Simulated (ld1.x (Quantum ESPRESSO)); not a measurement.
# u(r) = r·R(r): atom against pseudo-atom (plutonium (Pu))

Columns: radius, all-electron u(r) and pseudo u(r) of the 5f shell (level -1.97 eV) of plutonium in the configuration [Xe] 4f14 5d10 5f6 6s2 6p6 6d0 7s2 7p0; PBE, scalar-relativistic, PAW scheme, ld1.x (Quantum ESPRESSO) 7.5.

```
r (bohr)  all-electron   pseudo
   0.130        0.2743  -0.0006
   0.260        0.4224  -0.0085
   0.390        0.0938  -0.0392
   0.520       -0.3203  -0.1078
   0.650       -0.6307  -0.2200
   0.780       -0.8085  -0.3655
   0.910       -0.8827  -0.5198
   1.040       -0.8899  -0.6518
   1.170       -0.8588  -0.7364
   1.300       -0.8077  -0.7628
   1.430       -0.7478  -0.7392
   1.560       -0.6857  -0.6859
   1.690       -0.6250  -0.6251
   1.820       -0.5676  -0.5676
   1.950       -0.5145  -0.5145
   2.080       -0.4660  -0.4660
   2.210       -0.4222  -0.4222
   2.340       -0.3827  -0.3827
   2.470       -0.3474  -0.3474
   2.600       -0.3158  -0.3158
   2.730       -0.2876  -0.2876
   2.860       -0.2624  -0.2624
   2.990       -0.2398  -0.2398
   3.120       -0.2197  -0.2197
   3.250       -0.2016  -0.2016
   3.380       -0.1854  -0.1854
```

(1) How many radial nodes do the two functions have?

(2) At about which radius was the pseudo-wave matched?

(3) Where does each function peak?

(4) Is the pseudo-wave norm-conserving?

Results:

(1) The all-electron 5f function has n − l − 1 = 1; the pseudo-wave has 0, since the states of the same l below it are removed with the core.

(2) 1.75 bohr. The columns agree to 0.0005 from 1.56 bohr on; several derivatives are matched, so the curves merge somewhat inside the radius.

(3) Outermost all-electron maximum near 1.04 bohr, pseudo maximum near 1.30 bohr (to the table’s step).

(4) No, it belongs to a PAW set: the norm inside the radius is not constrained, and the difference is carried by the augmentation charge.

Run time: the run behind this took 5.7 s of wall time on one thread (processor not recorded).
